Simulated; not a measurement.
Fr LIV, 34 electrons, occupied as [Ar] 3d10 4s2 4p4. Calculated with a radial shooting solver on a logarithmic mesh with Libxc functionals: scalar-relativistic Kohn-Sham, SCAN, spin-polarised, spherical densities, finite nucleus; open shells are filled with parallel spins first (spin-orbit coupling, left out, can overturn this in heavy ions); meta-GGA in the generalised Kohn-Sham scheme; Fermi nuclear charge, rms radius 5.6951 fm.

Unscreened Slater integrals over Kohn-Sham orbitals (hartree). They are taken over the spin-up orbitals.

integral,value
"F0(4p,4p)",2.7441
"F2(4p,4p)",1.4232
"F0(4p,4s)",2.7906
"G1(4p,4s)",1.8739
"F0(4p,3d)",3.4671
"F2(4p,3d)",1.0191
"G1(4p,3d)",0.32887
"G3(4p,3d)",0.33511
"F0(4s,4s)",2.8421
"F0(4s,3d)",3.5505
"G2(4s,3d)",0.34619
"F0(3d,3d)",6.2525
"F2(3d,3d)",3.2074
"F4(3d,3d)",2.0688

Derived for the open shells (J is the average intra-shell exchange parameter used in DFT+U). 4p: J = F2/5 = 0.2846 hartree.

Run time: the calculation behind this took 0.19 s on one thread (processor not recorded).
